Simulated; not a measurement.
Values are calculated unless marked as measured or tabulated.
Exchange energies: the exact (Fock) value of the Kohn-Sham orbitals and density-functional approximations, as 100 (|E| - |E exact|)/|E exact|, negative where the magnitude is too small. Species: K [Ar] 4s1; Ir54+ [Ar] 3d5; Eu+ [Xe] 4f7 6s1; Mo41+ 1s1; B3+ [He]. Level of theory: non-relativistic Kohn-Sham, r2SCAN, spin-polarised, spherical densities, point nucleus; meta-GGA in the generalised Kohn-Sham scheme (a radial shooting solver on a logarithmic mesh with Libxc functionals). Every spin shell is full or empty, so the densities are truly spherical. Functionals are evaluated on that one density, not self-consistently.

[
 {"functional": "exact (hartree)", "K": "-32.6688", "Ir54+": "-200.613", "Eu+": "-230.277", "Mo41+": "-13.1231", "B3+": "-2.89799"},
 {"functional": "LDA", "K": "-7.52", "Ir54+": "-5.80", "Eu+": "-4.22", "Mo41+": "-14.23", "B3+": "-14.08"},
 {"functional": "PBE", "K": "-0.56", "Ir54+": "-0.61", "Eu+": "-0.26", "Mo41+": "-2.09", "B3+": "-1.75"},
 {"functional": "PBEsol", "K": "-3.35", "Ir54+": "-2.69", "Eu+": "-1.91", "Mo41+": "-6.33", "B3+": "-6.08"},
 {"functional": "revPBE", "K": "-0.20", "Ir54+": "-0.34", "Eu+": "-0.15", "Mo41+": "-0.63", "B3+": "-0.29"},
 {"functional": "RPBE", "K": "-0.07", "Ir54+": "-0.28", "Eu+": "-0.10", "Mo41+": "-0.41", "B3+": "-0.06"},
 {"functional": "PW91", "K": "-0.14", "Ir54+": "-0.19", "Eu+": "+0.15", "Mo41+": "-1.80", "B3+": "-1.45"},
 {"functional": "AM05", "K": "-6.66", "Ir54+": "-5.20", "Eu+": "-3.96", "Mo41+": "-11.02", "B3+": "-10.86"},
 {"functional": "SOGGA", "K": "-3.39", "Ir54+": "-2.72", "Eu+": "-1.92", "Mo41+": "-6.56", "B3+": "-6.30"},
 {"functional": "B86b", "K": "+0.04", "Ir54+": "-0.13", "Eu+": "+0.13", "Mo41+": "-1.15", "B3+": "-0.80"},
 {"functional": "G96", "K": "+0.06", "Ir54+": "+0.26", "Eu+": "+0.54", "Mo41+": "-0.41", "B3+": "-0.15"},
 {"functional": "APBE", "K": "+0.53", "Ir54+": "+0.21", "Eu+": "+0.41", "Mo41+": "-0.56", "B3+": "-0.19"},
 {"functional": "TPSS", "K": "+0.14", "Ir54+": "-0.30", "Eu+": "-0.24", "Mo41+": "0.00", "B3+": "+0.16"},
 {"functional": "r2SCAN", "K": "+0.01", "Ir54+": "-0.16", "Eu+": "-0.04", "Mo41+": "0.00", "B3+": "+0.17"},
 {"functional": "MVS", "K": "-0.18", "Ir54+": "-0.12", "Eu+": "+0.16", "Mo41+": "0.00", "B3+": "+0.19"}
]

Run times: 5 timed runs behind this needed 0.04 to 0.25 s of wall time each (median 0.11 s), on one thread of Arm Neoverse V2. The hosts were shared with other jobs.
